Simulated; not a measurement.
Born–Oppenheimer molecular dynamics of BF2H4N (8 atoms, charge 0, multiplicity 1). It starts at the highest image of a converged band. Of that band: Neighbouring images differ by up to 1.3 eV, so the band resolves the path poorly. A vibrational analysis at the climbing image gives one clearly imaginary mode, 1506i cm⁻¹: a first-order saddle point.

Level of theory: RKS PBE0-D4/6-31G*.

```
ensemble                      : NVE (velocity Verlet)
time step                     : 0.5 fs
steps asked                   : 200
starting velocities drawn for : 100 K
seed                          : 4235
```

First frame:

```xyz
8
Properties=species:S:1:pos:R:3
B -0.018 0.141 0.261
N -0.034 0.217 1.810
H -0.843 -0.168 2.285
H 0.837 0.035 2.294
F 1.187 -0.151 -0.265
F -1.118 -0.424 -0.274
H -0.185 1.558 0.081
H -0.166 1.347 1.078
```

Question: How far do the bonds stretch over the last three quarters of this one trajectory? (Pairs bonded in most of those frames.)

Answer: 
```tsv
bond	mean (Å)	spread (Å)	shortest	longest
B1–N2	1.420	0.036	1.35	1.49
B1–F5	1.336	0.010	1.32	1.35
B1–F6	1.336	0.002	1.33	1.34
N2–H3	1.014	0.006	1.00	1.03
N2–H4	1.013	0.007	1.00	1.03
H7–H8	0.744	0.012	0.73	0.76
```

Mean temperature of the second half: 2089 K. The conserved energy stayed within 0.084 meV per atom of its start (net change -0.021 meV per atom), so the integration is sound. The kinetic energy rose, since the run started high on the potential surface and went downhill. It ends in pieces (BF2H2N + H2), so much of that is their flight and rotation, not heat. A run of 0.1 ps of so small a system gives no equilibrium averages. The orbitals stay closed-shell, which can raise the energy where a bond breaks towards radicals; this wasn't checked here.

The run took 3.4 min on 1 thread of Intel(R) Xeon(R) 6975P-C (Granite Rapids), on a shared host, peak memory 0.14 GiB.
